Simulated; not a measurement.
Cost and result up the ladder for the cluster Si₆C (the lowest singlet isomer of a short search) (7 atoms). Charge 0, multiplicity 1. Geometry: PBE0-D4/def2-SVP.

Cartesian coordinates in Å:
```
Si -1.578 1.535 -0.449
Si 0.038 -1.032 -1.995
Si 1.076 -0.590 2.103
Si 1.409 -0.731 -0.188
Si -1.026 -0.908 0.436
Si 0.169 1.237 0.998
C -0.089 0.489 -0.905
```

The program on 4 threads of Intel Xeon Platinum 8375C on a shared host. Times are rough, and most runs start from the orbitals of an earlier one. PBE0-D4/def2-TZVPD serves as the yardstick here, not as an exact answer. Differences are given only for rows in sets of like size (and for xTB, whose basis is part of the method), since another set adds its own error. Binding counts from free atoms at the same level (Si triplet, C triplet; other spins of the atoms weren't run), without zero-point energy or a counterpoise term.

Correlated methods freeze 31 core orbitals. The structure comes from a short search, and lower isomers may exist.

Correlated methods converge slowly with the basis.

| level | functions | wall time | binding energy per atom (eV) | difference from PBE0-D4/def2-TZVPD (eV) | remarks |
| --- | --- | --- | --- | --- | --- |
| HF/STO-3G | 59 | 0.86 s | 3.03 | – | – |
| PBE-D4/def2-SVP | 122 | 1.6 s | 3.98 | – | – |
| LDA (SPW92)/def2-TZVP (with forces) | 253 | 2.4 s | 4.55 | 0.66 | – |
| PBE-D4/def2-TZVP | 253 | 3.1 s | 4.03 | 0.14 | – |
| LDA (SPW92)/def2-TZVPD | 295 | 5.5 s | 4.55 | 0.66 | – |
| PBE-D4/def2-TZVPD | 295 | 6 s | 4.03 | 0.14 | – |
| MP2/def2-TZVP | 253 | 6 s | 3.91 | 0.02 | – |
| r2SCAN-D4/def2-TZVP | 253 | 6.5 s | 3.87 | -0.02 | – |
| RPA@PBE/def2-TZVP | 253 | 7 s | 3.32 | -0.57 | – |
| PBE0-D4/def2-TZVP | 253 | 7.5 s | 3.89 | 0.00 | – |
| B97M-V/def2-TZVP | 253 | 10 s | 3.98 | 0.09 | – |
| PBE0-D4/def2-TZVPD | 295 | 12 s | 3.89 | 0.00 | – |
| B2PLYP/def2-TZVP | 253 | 13 s | 3.66 | -0.23 | – |
| CCSD(T)/def2-TZVPP | 283 | 6 min | 3.61 | -0.28 | large T1 (0.023) |
